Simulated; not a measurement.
Species: the sulfur ion S0.5+. Configuration: [Ne] 3s2 3p(up 3, down 0.5) (fractional occupations, a model configuration).

All-electron calculation, non-relativistic Kohn-Sham, SCAN, spin-polarised, spherical densities, point nucleus; meta-GGA in the generalised Kohn-Sham scheme. Program: a radial shooting solver on a logarithmic mesh with Libxc functionals.

Energy parts (Ry):
part                       energy
total                  -795.99305
kinetic                 795.02894
electron-nucleus      -1887.96676
Hartree                 347.97916
exchange-correlation    -51.03439

Orbitals (lengths in bohr, moments of r in powers of bohr):
orbital  occ.  eigenvalue (Ry)    <r^2>
1s up       1        -177.6107  0.01274
1s down     1        -177.5730  0.01273
2s up       1        -16.22503   0.2729
2s down     1        -16.20339   0.2728
2p up       3        -12.12028   0.2443
2p down     3        -12.07765   0.2440
3s up       1         -1.77814    3.233
3s down     1         -1.52692    3.346
3p up       3         -0.96356    4.432
3p down   0.5         -0.72993    4.872

The highest occupied level is 3p down at -9.931 eV. The electron density at the nucleus is 2671 e/bohr^3. Virial ratio -V/T = 2.00121.

Time and hardware: the run behind this took 0.17 s of wall time on one thread (processor not recorded).
